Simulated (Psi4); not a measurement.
CH7Si2, charge +1, singlet, at a GFN2-xTB geometry (a state made from the parent by changing its charge); Psi4 with MP2/3-21G.

The Psi4 input:
```
memory 2 GB

molecule {
1 1
  Si    1.62280007    0.32618067   -0.17623239
  C     0.09040904   -0.65242915   -0.48398926
  Si   -1.58603778   -0.01079741    0.38995430
  H     2.51182402    0.05970320    0.94661269
  H     2.00416292    1.46640307   -0.99879399
  H    -0.13260622   -0.69193655   -1.55384696
  H     0.22063429   -1.68534582   -0.14905943
  H    -2.60247708   -0.97497741   -0.00818832
  H    -1.78291980    1.33434507   -0.14118041
  H    -1.27574459   -0.00898211    1.81628538
}

set basis 3-21g

energy('mp2')
print_variables()
```

It wrote (shortened):

```
    SCF Algorithm Type (re)set to DF.

   => Loading Basis Set <=

    Name: 3-21G
    Role: ORBITAL
    Keyword: BASIS

         ---------------------------------------------------------
                                   SCF
               by Justin Turney, Rob Parrish, Andy Simmonett
                          and Daniel G. A. Smith
                              RHF Reference
         ---------------------------------------------------------

  ==> Geometry <==

    Molecular point group: c1
    Full point group: C1

    Geometry (in Angstrom), charge = 1, multiplicity = 1:

       Center              X                  Y                   Z               Mass
    ------------   -----------------  -----------------  -----------------  -----------------
         SI           1.608828265932     0.319653484339    -0.177332931039    27.976926534650
         C            0.076437235932    -0.658956335661    -0.485089801039    12.000000000000
         SI          -1.600009584068    -0.017324595661     0.388853758961    27.976926534650
         H            2.497852215932     0.053176014339     0.945512148961     1.007825032230
         H            1.990191115932     1.459875884339    -0.999894531039     1.007825032230
         H           -0.146578024068    -0.698463735661    -1.554947501039     1.007825032230
         H            0.206662485932    -1.691873005661    -0.150159971039     1.007825032230
         H           -2.616448884068    -0.981504595661    -0.009288861039     1.007825032230
         H           -1.796891604068     1.327817884339    -0.142280951039     1.007825032230
         H           -1.289716394068    -0.015509295661     1.815184838961     1.007825032230

  Running in c1 symmetry.

  Rotational constants: A =      0.66523  B =      0.09340  C =      0.08839 [cm^-1]
  Rotational constants: A =  19943.20497  B =   2799.99166  C =   2649.87538 [MHz]
  Nuclear repulsion =  139.766373027847720

  Charge       = 1
  Multiplicity = 1
  Electrons    = 40
  Nalpha       = 20
  Nbeta        = 20

  ==> Algorithm <==

  SCF Algorithm Type is DF.
  DIIS enabled.
  MOM disabled.
  Fractional occupation disabled.
  Guess Type is SAD.
  Energy threshold   = 1.00e-08
  Density threshold  = 1.00e-08
  Integral threshold = 1.00e-12

  ==> Primary Basis <==

  Basis Set: 3-21G
    Blend: 3-21G
    Number of shells: 33
    Number of basis functions: 49
    Number of Cartesian functions: 49
    Spherical Harmonics?: false
    Max angular momentum: 1

   => Loading Basis Set <=

    Name: (3-21G AUX)
    Role: JKFIT
    Keyword: DF_BASIS_SCF

  ==> Integral Setup <==

  SCF_SUBTYPE=INCORE selected. In-core MEM_DF algorithm will be used.
  Using in-core AOs.

  ==> MemDFJK: Density-Fitted J/K Matrices <==

    J tasked:                   Yes
    K tasked:                   Yes
    wK tasked:                   No
    Algorithm:                 Core
    Schwarz Cutoff:           1E-12
    Mask sparsity (%):       3.9983
    Fitting Condition:        1E-10

   => Auxiliary Basis Set <=

  Basis Set: (3-21G AUX)
    Blend: DEF2-UNIVERSAL-JKFIT
    Number of shells: 143
    Number of basis functions: 539
    Number of Cartesian functions: 539
    Spherical Harmonics?: false
    Max angular momentum: 4

  Minimum eigenvalue in the overlap matrix is 2.0324106316E-02.
  Reciprocal condition number of the overlap matrix is 4.6047087021E-03.
    Using symmetric orthogonalization.

  ==> Pre-Iterations <==

  SCF Guess: Superposition of Atomic Densities via on-the-fly atomic UHF (no occupation information).

   -------------------------
    Irrep   Nso     Nmo
   -------------------------
     A         49      49
   -------------------------
    Total      49      49
   -------------------------

  ==> Iterations <==

                           Total Energy        Delta E     RMS |[F,P]|

   @DF-RHF iter SAD:  -615.60907891766885   -6.15609e+02   0.00000e+00
[...]
  Energy and wave function converged.

  ==> Post-Iterations <==

    Orbital Energies [Eh]
    ---------------------

    Doubly Occupied:

[...]
    Virtual:

[...]
    Final Occupation by Irrep:
              A
    DOCC [    20 ]
    NA   [    20 ]
    NB   [    20 ]

  @DF-RHF Final Energy:  -616.22087515041153

   => Energetics <=

    Nuclear Repulsion Energy =            139.7663730278477203
    One-Electron Energy =               -1122.3281089006761704
    Two-Electron Energy =                 366.3408607224168918
    Total Energy =                       -616.2208751504115298

Computation Completed

Properties will be evaluated at   0.000000,   0.000000,   0.000000 [a0]

Properties computed using the SCF density matrix

 Multipole Moments:

 ------------------------------------------------------------------------------------
     Multipole            Electronic (a.u.)      Nuclear  (a.u.)        Total (a.u.)
 ------------------------------------------------------------------------------------

 L = 1.  Multiply by 2.5417464519 to convert [e a0] to [Debye]
 Dipole X            :          2.7108517           -1.0825185            1.6283332
 Dipole Y            :          0.7008902           -0.5057180            0.1951722
 Dipole Z            :         -0.1862113           -0.0852683           -0.2714796
 Magnitude           :                                                    1.6623064

 ------------------------------------------------------------------------------------

  //>>>>>>>>>>>>>>>>>>>>>>>>>>>>>>>>>>>//
  //               DFMP2               //
  //<<<<<<<<<<<<<<<<<<<<<<<<<<<<<<<<<<<//

   => Loading Basis Set <=

    Name: (3-21G AUX)
    Role: RIFIT
    Keyword: DF_BASIS_MP2

	 --------------------------------------------------------
	                          DF-MP2
	      2nd-Order Density-Fitted Moller-Plesset Theory

	        Rob Parrish, Justin Turney, Andy Simmonett,
	           Ed Hohenstein, and C. David Sherrill
	 --------------------------------------------------------

   => Auxiliary Basis Set <=

  Basis Set: (3-21G AUX)
    Blend: DEF2-SVP-RI
    Number of shells: 98
    Number of basis functions: 270
    Number of Cartesian functions: 306
    Spherical Harmonics?: true
    Max angular momentum: 3

	 --------------------------------------------------------
	                 NBF =    49, NAUX =   270
	 --------------------------------------------------------
	   CLASS    FOCC     OCC    AOCC    AVIR     VIR    FVIR
	   PAIRS       0      20      20      29      29       0
	 --------------------------------------------------------

	-----------------------------------------------------------
	 ==================> DF-MP2 Energies <====================
	-----------------------------------------------------------
	 Reference Energy          =    -616.2208751504115298 [Eh]
	 Singles Energy            =      -0.0000000000000000 [Eh]
	 Same-Spin Energy          =      -0.0355806055331037 [Eh]
	 Opposite-Spin Energy      =      -0.1709037836148525 [Eh]
	 Correlation Energy        =      -0.2064843891479562 [Eh]
	 Total Energy              =    -616.4273595395594612 [Eh]
	-----------------------------------------------------------
	 ================> DF-SCS-MP2 Energies <==================
	-----------------------------------------------------------
	 SCS Same-Spin Scale       =       0.3333333333333333 [-]
	 SCS Opposite-Spin Scale   =       1.2000000000000000 [-]
	 SCS Same-Spin Energy      =      -0.0118602018443679 [Eh]
	 SCS Opposite-Spin Energy  =      -0.2050845403378229 [Eh]
	 SCS Correlation Energy    =      -0.2169447421821908 [Eh]
	 SCS Total Energy          =    -616.4378198925936658 [Eh]
	-----------------------------------------------------------

  Variable Map:
  ----------------------------------------------------------------------------
[...]
  Array Variable Map:
  ----------------------------------------------------------------------------
[...]
[...]
```
